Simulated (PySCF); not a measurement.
Cu(hfac)(CNMe), C7H4CuF6NO2 (singlet state).
SMILES: `C[N+]#[C-]->[Cu]1[O]C(=CC(=[O]->1)C(F)(F)F)C(F)(F)F`

The closed-shell ground state was solved at several levels (PySCF, density fitting, gas phase, non-relativistic). Isolated species at its PBE0-D3(BJ)/def2-SVP geometry, gas phase.

```csv
level,basis functions,HOMO (eV),LUMO (eV),gap (eV),dipole (D)
PBE/pcSseg-1 (pcSseg-2 on Cu),365,-5.34,-2.62,2.72,8.45
B3LYP/pcSseg-1 (pcSseg-2 on Cu),365,-6.60,-1.95,4.65,8.91
CAM-B3LYP/def2-SVPD,410,-8.32,-0.82,7.50,9.14
```

(1) What might PBE0/pcSseg-1 (pcSseg-2 on Cu) (365 basis functions) give for the same quantities?

(2) Over all these levels, which gives the widest orbital gap and which the narrowest?

(3) In the pcSseg-1 (pcSseg-2 on Cu) basis, how does the gap go with the fixed share of exact exchange?

(4) How far do the dipole and the HOMO energy spread over the levels?

Answers

(1) HOMO -6.86 eV, LUMO -1.76 eV, gap 5.10 eV, dipole 9.01 D.

(2) CAM-B3LYP/def2-SVPD (range-separated hybrid) has the widest, 7.50 eV, and PBE/pcSseg-1 (pcSseg-2 on Cu) (GGA) the narrowest, 2.72 eV. Functional and basis both differ between the two, so the spread mixes both effects.

(3) PBE (0 %) 2.72 eV; B3LYP (20 %) 4.65 eV; PBE0 (25 %) 5.10 eV. Each rise in the share widens the gap here.

(4) The dipole runs from 8.45 to 9.14 D (mean 8.88 D) and the HOMO from -8.32 to -5.34 eV.

Wall-clock times with 21 atoms in the input: B3LYP/pcSseg-1 Cu:pcSseg-2 NMR shielding, 86 s; PBE/pcSseg-1 Cu:pcSseg-2 NMR shielding, 1.7 min; PBE0/pcSseg-1 Cu:pcSseg-2 NMR shielding, 1.8 min; TDDFT CAM-B3LYP/def2-SVPD, 4 min. They ran on 2 threads of Intel Xeon 6975P-C. The times give a sense of scale, and aren't a controlled comparison. The hosts were shared with other jobs.
